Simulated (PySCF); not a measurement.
Highest occupied level (eV) of eight silicon and germanium compounds: PBE beside HF, computed with PySCF for isolated molecules in the bases named; differences from unrounded values. The eight are the first of their class met in an unordered collection, after screening for sound electronic states; none was chosen by its value. Each molecule has one DFT geometry for both levels.

```csv
molecule,basis,HF,PBE,difference
"CH₃F₃Si, SMILES F[SiH2]C(F)F",def2-TZVP,-12.88,-7.33,5.55
"Si(CCH)(Cl)2(OMe) (C3H4Cl2OSi), SMILES C#C[Si](Cl)(Cl)OC",def2-TZVP,-11.45,-7.21,4.25
"Se(OH)(OSiH3) (H4O2SeSi), SMILES O[Se]O[SiH3]",def2-TZVP,-9.71,-5.47,4.25
"CH8FN3Si, SMILES N[Si](N)(N)CF",def2-TZVP,-10.75,-5.66,5.09
"Si(Cl)2(Me)(SiH3) (CH6Cl2Si2), SMILES C[Si]([SiH3])(Cl)Cl",def2-TZVP,-10.90,-6.91,3.98
"C₂H₅NOSi, SMILES N#CC[SiH2]O",def2-TZVP,-11.86,-7.56,4.30
"Ge(F)2(Br)(OH) (BrF2GeHO), SMILES [Br][Ge]([F])([F])[OH]",def2-TZVP,-12.60,-8.08,4.52
"C2H7NSi2, SMILES [C@@H]1([SiH3])[SiH2]C=N1",def2-TZVP,-10.30,-5.71,4.59
```

PBE lies below HF in 0 and above it in 8 of the eight; the mean signed difference is 4.57 and the largest 5.55 eV.
